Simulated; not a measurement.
Values are calculated unless marked as measured or tabulated.
All-electron atom: Lu12+ in [Kr] 4d10 4f11 5s2.

Code: a radial shooting solver on a logarithmic mesh with Libxc functionals. Model: scalar-relativistic Kohn-Sham, PBEsol, spin-polarised, spherical densities, finite nucleus; open shells are filled with parallel spins first (spin-orbit coupling, left out, can overturn this in heavy ions); Fermi nuclear charge, rms radius 5.37 fm.

Energy parts (eV):
part                      energy
total                 -394869.63
kinetic                431424.16
electron-nucleus      -959050.55
Hartree                140572.35
exchange-correlation    -7815.59

Orbitals (lengths in bohr, moments of r in powers of bohr; r(90%) holds 90 % of the orbital's charge):
| orbital | occ. | eigenvalue (eV) | r(90%) | <r^4> | <r> |
|---|---|---|---|---|---|
| 1s down | 1 | -63442.33 | 0.0351 | 7.079e-07 | 0.01933 |
| 1s up | 1 | -63442.32 | 0.0351 | 7.079e-07 | 0.01933 |
| 2s up | 1 | -10998.38 | 0.127 | 0.0001082 | 0.08186 |
| 2s down | 1 | -10998.32 | 0.127 | 0.0001082 | 0.08186 |
| 2p up | 3 | -9707.787 | 0.119 | 0.00008348 | 0.07292 |
| 2p down | 3 | -9707.743 | 0.119 | 0.00008347 | 0.07292 |
| 3s up | 1 | -2676.959 | 0.312 | 0.004029 | 0.2127 |
| 3s down | 1 | -2675.160 | 0.312 | 0.004022 | 0.2126 |
| 3p up | 3 | -2289.467 | 0.318 | 0.004288 | 0.2124 |
| 3p down | 3 | -2287.667 | 0.317 | 0.004279 | 0.2123 |
| 3d up | 5 | -1823.308 | 0.299 | 0.003333 | 0.1925 |
| 3d down | 5 | -1821.927 | 0.299 | 0.003323 | 0.1924 |
| 4s up | 1 | -720.3417 | 0.682 | 0.09406 | 0.4755 |
| 4s down | 1 | -716.9708 | 0.682 | 0.09422 | 0.4756 |
| 4p up | 3 | -592.1996 | 0.731 | 0.1228 | 0.5034 |
| 4p down | 3 | -588.9174 | 0.731 | 0.1231 | 0.5037 |
| 4d up | 5 | -424.6651 | 0.801 | 0.1747 | 0.5363 |
| 4d down | 5 | -421.4549 | 0.802 | 0.1757 | 0.5369 |
| 5s up | 1 | -263.2101 | 1.44 | 1.875 | 1.023 |
| 5s down | 1 | -261.4441 | 1.44 | 1.902 | 1.027 |
| 4f up | 7 | -237.3808 | 0.960 | 0.3577 | 0.5984 |
| 4f down | 4 | -234.2028 | 0.967 | 0.3675 | 0.6014 |
| 5p up | 0 | -224.2365 | 1.58 | 2.706 | 1.118 |
| 5p down | 0 | -222.7461 | 1.58 | 2.751 | 1.123 |
| 6s up | 0 | -137.6878 | 2.55 | 19.05 | 1.846 |
| 6s down | 0 | -137.1423 | 2.56 | 19.29 | 1.851 |

The highest occupied level is 4f down at -234.20 eV. Spin moment in Bohr magnetons: 3. The spin density at the nucleus is -1.63 e/bohr^3 (1s 0.07, 2s -1.35, 3s -14.77, 4s 5.38, 5s 9.04). The density falls to 0.001 e/bohr^3 at r = 2.08 bohr.

The calculation behind this took 0.23 s (wall time) on one thread (processor not recorded).
